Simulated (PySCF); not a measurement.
Here is a job for PySCF.
```python
from pyscf import gto, scf, dft

mol = gto.M(
    atom='''
Si   -0.248454   -0.327143    0.457702
H    -0.885852   -1.166467   -0.579457
F     0.484913    0.638496   -0.647596
''',
    basis='lanl2dz',
    ecp={'Si': 'lanl2dz'},
    charge=0,
    spin=0,
    verbose=5,
)

mf = dft.RKS(mol)
mf.xc = 'b3lyp'
mf = mf.density_fit(auxbasis='def2-universal-jkfit')
mf.kernel()
mf.analyze()
```

Question: Estimate the number of basis functions that DF-B3LYP/LANL2DZ (PySCF) returns for this input.

Answer: 19

Question: Give the HOMO energy at the level DF-B3LYP/LANL2DZ.

Answer: -7.00 eV

Question: Give the dipole moment at the level DF-B3LYP/LANL2DZ.

Answer: 1.72 D
